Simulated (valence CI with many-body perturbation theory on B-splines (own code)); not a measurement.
**E1 line list for Fr53+**

Method: valence CI with perturbative core correlation (CI+MBPT): six valence electrons over a frozen Dirac-Fock core [Ar] 3d10, a basis of 9 s, 9 p, 8 d, 6 f, 3 g, 1 h functions for each j, with the one-electron correlation potential Σ1, the two-electron term Σ2, the three-electron term Σ3, Breit, model QED; selected CI, second order for the rest, scaled by the run's own slope (own B-spline code, finite nucleus).

No measured spectrum was set against this ion. As an estimate, large intervals hold to a few tenths of a per cent, small ones and those within an open d or f shell to about a per cent. Among the levels kept, up to 620 cm⁻¹ of a level comes from second order outside the variational space, and about a tenth of that is noise between levels of different J, which matters for small intervals.

Lines 1 to 50 of 155 in falling wavelength, among levels below 36.322 Ry, chosen from the strongest by gf and those to the six lowest levels. Wavelengths and rates use the calculated energies. Electric multipoles are in the length gauge with retardation, E1 and E2 with the static RPA response of the core. Weak lines are less certain than strong ones. Lines between different terms over intervals too small for the method are left out, as are lines whose strength nearly cancels. The highest levels of a list are the least certain.

Levels are named by their leading jj configuration (3d3/2^4 stands for four electrons in 3d with j = 3/2), which in mixed levels can hold well under half, so a name can repeat and another be missing. Letters in brackets count levels of one name in rising energy.

```csv
λ vac (Å),Upper,Lower,A (s⁻¹),S (a.u.)
2519,(4s^2 4p1/2 4p3/2^2 4d5/2) J=2 [b],(4s^2 4p1/2^2 4p3/2 4f5/2) J=1,6.66e+03,2.63e-04
1095,(4s^2 4p1/2 4p3/2^2 4d5/2) J=4 [b],(4s^2 4p1/2^2 4d3/2 4d5/2) J=4,2.67e+04,1.56e-04
931.1,(4s^2 4p1/2 4p3/2^2 4d5/2) J=5,(4s^2 4p1/2^2 4d3/2 4d5/2) J=4,1.55e+05,6.78e-04
826.3,(4s^2 4p1/2 4p3/2^2 4d5/2) J=4 [b],(4s^2 4p1/2^2 4d3/2 4d5/2) J=3,1.46e+05,3.65e-04
799.6,(4s^2 4p1/2^2 4d3/2 4d5/2) J=2,(4s^2 4p1/2 4p3/2^2 4d3/2) J=2 [c],8.72e+04,1.10e-04
775.8,(4s^2 4p1/2^2 4p3/2 4f5/2) J=4,(4s^2 4p1/2 4p3/2^2 4d5/2) J=5,2.60e+05,5.39e-04
737.0,(4s^2 4p1/2^2 4d3/2 4d5/2) J=1,(4s^2 4p1/2 4p3/2^2 4d3/2) J=1 [b],1.28e+05,7.59e-05
701.0,(4s^2 4p1/2 4p3/2^2 4d3/2) J=3 [a],(4s^2 4p1/2^2 4d3/2^2) J=2,2.10e+05,2.50e-04
695.2,(4s^2 4p1/2 4p3/2^3) J=1,(4s^2 4p1/2^2 4p3/2 4d3/2) J=1,5.23e+04,2.60e-05
665.0,(4s^2 4p1/2 4p3/2^3) J=1,(4s^2 4p1/2^2 4p3/2 4d3/2) J=0,5.66e+04,2.47e-05
657.7,(4s^2 4p1/2 4p3/2^2 4d5/2) J=1,(4s^2 4p3/2^4) J=0,5.39e+05,2.27e-04
552.8,(4s^2 4p1/2 4p3/2^3) J=1,(4s^2 4p1/2^2 4p3/2 4d3/2) J=2,4.91e+04,1.23e-05
544.4,(4s^2 4p1/2 4p3/2^3) J=2,(4s^2 4p1/2^2 4p3/2 4d3/2) J=3,3.61e+04,1.44e-05
531.6,(4s^2 4p1/2 4p3/2^3) J=2,(4s^2 4p1/2^2 4p3/2 4d3/2) J=1,7.44e+05,2.76e-04
480.9,(4s^2 4p1/2^2 4p3/2 4d5/2) J=2,(4s^2 4p1/2 4p3/2^3) J=2,1.18e+06,3.25e-04
444.1,(4s^2 4p1/2 4p3/2^3) J=2,(4s^2 4p1/2^2 4p3/2 4d3/2) J=2,4.76e+05,1.03e-04
437.3,(4s^2 4p1/2^2 4p3/2 4f5/2) J=2,(4s^2 4p1/2 4p3/2^2 4d3/2) J=1 [c],9.79e+05,2.02e-04
403.4,(4s^2 4p1/2^2 4p3/2 4f5/2) J=1,(4s^2 4p1/2 4p3/2^2 4d3/2) J=1 [c],5.20e+05,5.06e-05
400.0,(4s^2 4p1/2 4p3/2^2 4d5/2) J=2 [b],(4s^2 4p1/2^2 4d3/2 4d5/2) J=2,3.14e+05,4.96e-05
396.5,(4s^2 4p1/2^2 4p3/2 4d5/2) J=2,(4s^2 4p1/2 4p3/2^3) J=1,1.26e+06,1.94e-04
385.3,(4s^2 4p1/2 4p3/2^2 4d3/2) J=1 [b],(4s^2 4p1/2^2 4d3/2^2) J=0,1.32e+06,1.12e-04
369.2,(4s^2 4p1/2^2 4d3/2 4d5/2) J=4,(4s^2 4p1/2 4p3/2^2 4d3/2) J=4,4.51e+05,1.01e-04
356.6,(4s^2 4p1/2^2 4d3/2 4d5/2) J=3,(4s^2 4p1/2 4p3/2^2 4d3/2) J=3 [a],5.73e+05,8.98e-05
341.1,(4s^2 4p1/2^2 4p3/2 4f5/2) J=3,(4s^2 4p1/2 4p3/2^2 4d3/2) J=3 [b],2.02e+06,2.77e-04
316.3,(4s^2 4p1/2^2 4p3/2 4f5/2) J=2,(4s^2 4p1/2 4p3/2^2 4d3/2) J=2 [c],8.37e+05,6.53e-05
311.3,(4s^2 4p1/2^2 4p3/2 4f5/2) J=1,(4s^2 4p1/2 4p3/2^2 4d3/2) J=1 [b],1.79e+06,7.97e-05
307.0,(4s^2 4p1/2 4p3/2^2 4d3/2) J=3 [b],(4s^2 4p1/2^2 4d3/2^2) J=2,1.68e+06,1.68e-04
303.4,(4s^2 4p1/2^2 4p3/2 4f5/2) J=2,(4s^2 4p1/2 4p3/2^2 4d3/2) J=3 [b],2.10e+06,1.45e-04
298.2,(4s^2 4p1/2^2 4p3/2 4f5/2) J=1,(4s^2 4p1/2 4p3/2^2 4d3/2) J=2 [c],6.51e+06,2.55e-04
294.9,(4s^2 4p1/2 4p3/2^2 4d3/2) J=2 [c],(4s^2 4p1/2^2 4d3/2^2) J=2,1.80e+06,1.14e-04
281.9,(4s^2 4p1/2^2 4p3/2 4d5/2) J=1,(4s^2 4p1/2 4p3/2^3) J=2,3.80e+06,1.26e-04
277.4,(4s^2 4p1/2^2 4d3/2 4d5/2) J=2,(4s^2 4p1/2 4p3/2^2 4d3/2) J=1 [a],1.37e+06,7.19e-05
276.9,(4s^2 4p1/2^2 4d3/2 4d5/2) J=2,(4s^2 4p1/2 4p3/2^2 4d3/2) J=2 [a],2.22e+06,1.16e-04
275.2,(4s^2 4p1/2^2 4p3/2 4f5/2) J=4,(4s^2 4p1/2 4p3/2^2 4d3/2) J=3 [b],9.73e+06,9.01e-04
263.8,(4s^2 4p1/2^2 4p3/2 4f5/2) J=3,(4s^2 4p1/2 4p3/2^2 4d3/2) J=2 [b],7.06e+05,4.48e-05
263.8,(4s^2 4p1/2^2 4d3/2 4d5/2) J=1,(4s^2 4p1/2 4p3/2^2 4d3/2) J=0,2.39e+06,6.50e-05
259.6,(4s^2 4p1/2^2 4d3/2 4d5/2) J=1,(4s^2 4p1/2 4p3/2^2 4d3/2) J=1 [a],3.96e+06,1.03e-04
240.7,(4s^2 4p1/2^2 4p3/2 4f5/2) J=2,(4s^2 4p1/2 4p3/2^2 4d3/2) J=2 [b],1.34e+07,4.60e-04
230.0,(4s^2 4p1/2^2 4p3/2 4f5/2) J=1,(4s^2 4p1/2 4p3/2^2 4d3/2) J=2 [b],4.03e+07,7.26e-04
228.9,(4s^2 4p1/2^2 4p3/2 4f5/2) J=3,(4s^2 4p1/2 4p3/2^2 4d3/2) J=4,7.72e+07,3.20e-03
210.0,(4s^2 4p1/2^2 4p3/2 4f5/2) J=3,(4s^2 4p1/2 4p3/2^2 4d3/2) J=3 [a],1.09e+07,3.49e-04
197.2,(4s^2 4p1/2^2 4p3/2 4f5/2) J=4,(4s^2 4p1/2 4p3/2^2 4d3/2) J=4,6.44e+07,2.19e-03
195.1,(4s^2 4p1/2^2 4p3/2 4f5/2) J=2,(4s^2 4p1/2 4p3/2^2 4d3/2) J=3 [a],7.05e+07,1.29e-03
183.0,(4s^2 4p1/2^2 4p3/2 4f5/2) J=4,(4s^2 4p1/2 4p3/2^2 4d3/2) J=3 [a],6.26e+06,1.71e-04
175.0,(4s^2 4p1/2^2 4p3/2 4f5/2) J=1,(4s^2 4p1/2 4p3/2^2 4d3/2) J=2 [a],2.20e+07,1.74e-04
158.5,(4s^2 4p3/2^4) J=0,(4s 4p1/2^2 4p3/2^3) J=1,1.05e+08,2.07e-04
119.5,(4s^2 4p1/2^2 4d3/2 4d5/2) J=1,(4s 4p1/2^2 4p3/2^3) J=2,1.23e+07,3.12e-05
114.1,(4s^2 4p1/2^2 4p3/2 4f5/2) J=2,(4s 4p1/2^2 4p3/2^3) J=1,1.36e+08,5.01e-04
111.7,(4s^2 4p1/2^2 4p3/2 4f5/2) J=1,(4s 4p1/2^2 4p3/2^3) J=1,8.00e+07,1.65e-04
103.4,(4s^2 4p1/2^2 4p3/2 4f5/2) J=3,(4s 4p1/2^2 4p3/2^3) J=2,2.93e+07,1.12e-04
```

Timing: the calculation behind this needed 14 min (wall time) on one thread of Intel Xeon at 2.3 GHz. The host was shared with other jobs, which can slow a run.
